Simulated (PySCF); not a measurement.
Members of one family of related compounds. The calculation used PySCF 2.14.0, density-fitted response routines, TDDFT wB97X-D/def2-SVPD, vertical, gas phase, core orbitals frozen in the response. Geometries: PBE0-D3(BJ)/def2-SVP; one conformer of each isolated species. Triplets are in the Tamm–Dancoff approximation.

Problem. Rank by computed lowest singlet excitation energy, lowest first.
A. `CB(C)N1CCN[SiH2]1`
B. `O=CN1CCN[SiH2]1`
C. `CCCN1CCN[SiH2]1`
D. `C1CN(C2CC2)[SiH2]N1`

Solution. B (5.55 eV), D (5.92 eV), C (6.05 eV), A (6.17 eV).

```json
{"SMILES": "O=CN1CCN[SiH2]1", "S1 (eV)": "5.55", "LUMO (eV)": "1.85", "α (au)": "77.4", "gap (eV)": "10.83", "HOMO (eV)": "-8.98", "T1 (eV)": "5.08", "S1 mainly": "H-2→L+1 (78%)"}
{"SMILES": "C1CN(C2CC2)[SiH2]N1", "S1 (eV)": "5.92", "LUMO (eV)": "2.13", "α (au)": "95.5", "gap (eV)": "10.09", "HOMO (eV)": "-7.96", "T1 (eV)": "5.78", "S1 mainly": "H→L (76%)"}
{"SMILES": "CCCN1CCN[SiH2]1", "S1 (eV)": "6.05", "LUMO (eV)": "2.15", "α (au)": "100.5", "gap (eV)": "10.18", "HOMO (eV)": "-8.03", "T1 (eV)": "5.87", "S1 mainly": "H→L (46%)"}
{"SMILES": "CB(C)N1CCN[SiH2]1", "S1 (eV)": "6.17", "LUMO (eV)": "1.90", "α (au)": "100.7", "gap (eV)": "10.59", "HOMO (eV)": "-8.69", "T1 (eV)": "5.95", "S1 mainly": "H→L+1 (89%)"}
```

H and L stand for HOMO and LUMO.

Run times: 4 timed runs behind this (TDDFT wB97X-D/def2-SVPD; inputs of 15 to 22 atoms) took 2.7 to 12 min of wall time each, on one thread of various AMD EPYC, Arm Neoverse and Intel Xeon processors. The hosts were shared with other jobs, which can slow a run.
